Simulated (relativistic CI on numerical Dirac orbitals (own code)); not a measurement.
# Calculated levels, Rg105+

These numbers are calculated, not measured: Dirac-Coulomb-Breit CI, KLI orbitals optimised for each configuration, a model potential for QED, unscaled Slater integrals (own radial code, finite nucleus).

Configuration list (outside the closed core 1s2): 2s2.2p2, 2s.2p3, 2p4, 2s2.2p.3s, 2s2.2p.3p, 2s2.2p.3d, 2p3.3s, 2p3.3p, 2s.2p2.3s, 2p3.3d, 2s2.2p.4s, 2s.2p2.3p, 2s2.2p.4p, 2s2.3s2, 2s2.2p.4d, 2s.2p2.3d, 2s2.2p.4f, 2s2.3s.3p, 2s2.3s.3d, 2s2.2p.5s, 2s2.3p2, 2s2.2p.5p, 2s2.2p.5d, 2s2.2p.5f, 2s2.2p.5g, 2s2.3p.3d, 2s2.3d2, 2s.2p.3s2, 2s.2p2.4s, 2s.2p2.4p, 2s.2p.3s.3p, 2s.2p2.4d, 2s.2p2.4f, 2s.2p.3s.3d, 2s.2p.3p2, 2s.2p.3p.3d. Levels of other configurations are missing.

```tsv
No.	Configuration	Term	J	E (eV)	%	Landé g	jj configuration (%)
41	2s2.2p.4s	3P°	0	39635.6	100		2p1/2 4s (100)
42	2s2.2p.4p	3D	1	39693.1	74	0.581	2p1/2 4p1/2 (100)
43	2s2.2p.4p	3P	0	39736.6	67		2p1/2 4p1/2 (100)
44	2s.2p2(3P)<4P>.4s	5P	1	40162.4	38	1.926	2s 2p1/2^2 4s (100)
45	2s.2p2(3P)<4P>.4s	3P	0	40192.0	67		2s 2p1/2^2 4s (100)
46	2s.2p2(1S)<2S>.4p	3P°	1	40228.7	33	1.258	2s 2p1/2^2 4p1/2 (100)
47	2s.2p2(1S)<2S>.4p	3P°	0	40232.4	55		2s 2p1/2^2 4p1/2 (100)
48	2s2.2p.3s	3P°	2	40541.9	99	1.422	2p3/2 3s (99)
49	2s2.2p.3s	1P°	1	40559.7	66	1.073	2p3/2 3s (99)
50	2s2.2p.3p	3D	2	40729.7	48	1.092	2p3/2 3p1/2 (97)
51	2s2.2p.3p	3P	1	40732.5	48	1.405	2p3/2 3p1/2 (96)
52	2s.2p2(3P)<4P>.3s	5P	2	40889.4	83	1.667	2s 2p1/2 2p3/2 3s (99)
53	2s.2p2(1D)<2D>.3s	3D	3	40921.5	66	1.349	2s 2p1/2 2p3/2 3s (100)
54	2s.2p2(3P)<4P>.3s	3P	1	40940.2	53	1.500	2s 2p1/2 2p3/2 3s (86)
55	2s.2p2(1D)<2D>.3s	3D	2	40966.4	28	1.131	2s 2p1/2 2p3/2 3s (73)
56	2s2.2p.4p	3P	1	41018.9	43	1.501	2p1/2 4p3/2 (87)
57	2s2.2p.4p	3D	2	41023.2	36	1.124	2p1/2 4p3/2 (73)
58	2s2.2p.4d	3F°	2	41045.0	74	0.716	2p1/2 4d3/2 (100)
59	2s.2p2(3P)<4P>.3p	5P°	1	41047.5	39	1.793	2s 2p1/2 2p3/2 3p1/2 (99)
60	2s.2p2(3P)<4P>.3p	5D°	2	41054.9	43	1.261	2s 2p1/2 2p3/2 3p1/2 (100)
61	2s2.2p.4d	3D°	1	41056.6	49	0.850	2p1/2 4d3/2 (99)
62	2s.2p2(3P)<4P>.3p	3D°	3	41074.5	32	1.127	2s 2p1/2 2p3/2 3p1/2 (100)
63	2s.2p2(1D)<2D>.3s	3D	1	41092.0	50	0.729	2s 2p1/2 2p3/2 3s (100)
64	2s.2p2(3P)<2P>.3s	3P	0	41096.9	100		2s 2p1/2 2p3/2 3s (100)
65	2s.2p2(1D)<2D>.3s	1D	2	41117.7	43	1.135	2s 2p1/2 2p3/2 3s (99)
66	2s.2p2(3P)<2P>.3s	3P	1	41123.0	77	1.516	2s 2p1/2 2p3/2 3s (99)
67	2s.2p2(1D)<2D>.3p	3P°	2	41191.6	43	1.356	2s 2p1/2 2p3/2 3p1/2 (99)
68	2s.2p2(1D)<2D>.3p	3F°	2	41232.7	42	0.883	2s 2p1/2 2p3/2 3p1/2 (100)
69	2s.2p2(3P)<2P>.3p	3D°	1	41233.5	58	0.843	2s 2p1/2 2p3/2 3p1/2 (100)
70	2s.2p2(3P)<2P>.3p	3P°	0	41235.6	50		2s 2p1/2 2p3/2 3p1/2 (100)
```

Energies count from the lowest computed level; ° marks odd parity. Percentages are summed over parent terms; the parents shown are those of the largest component, closed shells are left out there, and <> holds an intermediate term. Filled j subshells are mostly left out of the jj labels.

The mean weight of the leading LS term, summed over parents, in these 30 levels is 57 %, and that of the leading jj configuration (from the same eigenvectors) 97 %, so jj coupling describes them better and the LS labels are nominal.

At this charge energies of transitions that change n are usually good to better than 1 %, and those within a shell (Δn = 0) to a few per cent.

LS names give the leading component of a level, which can be under half, so a name can repeat, a term be missing and a line seem to break the LS rules.

Time and hardware: the run behind this took 3.1 s of wall time on one thread (processor not recorded).
